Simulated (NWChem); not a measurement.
|  | SMILES | formula | geometry optimised at |
|---|---|---|---|
| A | FC(C(F)=C)=C | C4H4F2 | PBE0/def2-SVP |
| B | C=C(F)/C=C\F | C4H4F2 | PBE0/def2-SVP |
| C | C[Si](O)(F)Cl | CH4ClFOSi | PBE0/def2-SVP |
| D | O[Si@@H](Cl)CF | CH4ClFOSi | PBE0/def2-SVP |

Q: Rank by dipole moment, lowest first, as NWChem gives it at PBE/def2-SVP. Flexible species stand in one conformer each, which need not be the lowest.

A: A (0.00 D), C (1.14 D), D (1.49 D), B (2.06 D)
